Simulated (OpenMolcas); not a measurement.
Pa3+ in Cs2NaYBr6

Pa3+ with its 6 nearest bromide ions at 2.885 Å, on the Y site of Cs2NaYBr6 (a = 11.3047 Å, distance in the model lattice 2.765 Å). The rest of the host is ab initio model potentials to 7.6 Å, with orthogonalisation functions on the cations behind the ligands, and point charges beyond; the distance is set by hand and nothing relaxes. Ligand basis ANO-RCC-VDZP.
```
Pa    0.0000    0.0000    0.0000
Br    2.8850    0.0000    0.0000
Br    0.0000    2.8850    0.0000
Br   -2.8850    0.0000    0.0000
Br    0.0000   -2.8850    0.0000
Br    0.0000    0.0000    2.8850
Br    0.0000    0.0000   -2.8850
```

```yaml
Program: OpenMolcas 26.06
Method: CASSCF
Basis: ANO-RCC-VDZP [8s7p5d3f1g]
Scalar_Hamiltonian: DKH2, point nucleus
Active_space: 2 electrons in 7 orbitals (5f)
State_averaging: 2S+1 = 3 even, 21 roots; 2S+1 = 1 even, 28 roots kept (CI in the orbitals of an earlier block)
Spin-orbit_coupling: state interaction with AMFI integrals over the reference wave functions
```

The lowest spin-free states (labels of O, the rotations of Oh), above the lowest:

```
State  Degeneracy  E (cm-1)  Free-ion L (%)
  3T1           3       0.0         H (100)
  3T2           3     734.3         H (100)
  3T1           3      1096          H (94)
   3E           2      1127         H (100)
  3T1           3      4284          F (94)
  3T2           3      4777         F (100)
   1E           2      4841          G (98)
  1T1           3      5120          G (99)
  3A2           1      5280         F (100)
  1A1           1      5372          G (98)
  1T2           3      5391          G (99)
  1T2           3     13670          D (97)
   1E           2     14803          D (90)
  1A1           1     16532          I (98)
  1T1           3     16625          I (99)
  1T2           3     16761         I (100)
  1A2           1     17379         I (100)
  1T2           3     17929          I (96)
   1E           2     18241          I (89)
  3T1           3     18474          P (99)
```

The lowest levels with spin-orbit coupling:

```tsv
E (cm-1)	Degeneracy	Label	2S+1	J	|mJ| (%)
0.0	1	A1	3	4.03	0 (58)
409.2	3	T1	3	4.02	1 (58)
667.6	2	E	3	3.98	2 (50)
1120	3	T2	3	3.97	3 (58)
4872	3	T1	3	5.00	5 (35)
4944	3	T2	3	4.78	2 (33)
4988	2	E	3	4.06	2 (50)
5566	3	T1	3	4.96	3 (57)
5899	3	T2	3	2.48	1 (62)
6179	2	E	3	3.47	2 (50)
8388	1	A1	3 (62 %)	4.45	0 (51)
8397	3	T1	3 (73 %)	4.13	1 (43)
8635	3	T2	3 (79 %)	3.80	3 (39)
8738	2	E	3 (57 %)	4.46	2 (43)
8982	2	E	3 (88 %)	5.66	0 (39)
9022	3	T2	3	5.98	1 (53)
9039	1	A2	3	3.99	2 (92)
9173	3	T1	3 (81 %)	3.41	1 (36)
9381	3	T2	3 (68 %)	3.82	3 (45)
9486	1	A2	3	5.30	2 (77)
```

Powder χT (cm3 K/mol): 0.00986 at 2 K, 0.0493 at 10 K, 0.247 at 50 K, 0.492 at 100 K, 0.908 at 200 K, 1.15 at 300 K. The effective moment at 300 K is 2.828 √(χT) = 3.04 μB.

Hund's rules give f2 the level 3H4 with g = 0.800, so an isolated free-ion multiplet has χT = g² J(J+1) / 8 = 1.600 cm3 K/mol. The computed 1.153 at 300 K differs by -28 %, through the field's splitting, the mixing of terms and any other multiplet in reach.

Stevens parameters of the J = 4 multiplet, which is 1120 cm-1 wide (cm-1, z along the main axis): B40 = -3.138e-01, B44 = -1.580e+00, B60 = 1.130e-03, B64 = -2.448e-02.

Metal share of the active 5f orbitals (Löwdin): 96, 96, 96, 98, 98, 98, 100 %; Mulliken charge of the metal 1.28.

Without dynamic correlation the ligand-field splitting of an f shell can come out too small, at times by half. No measured value stands beside these numbers; the geometry was set by hand and not optimised.

Timing: the OpenMolcas run behind this (15 atoms in its input) took 82 s of wall time on one thread of Intel Xeon 6975P-C (Granite Rapids). The command was `OMP_NUM_THREADS=1 MOLCAS_MEM=2457 MOLCAS_PROJECT=a pymolcas a.inp > a.log`. The machine was shared with other jobs.
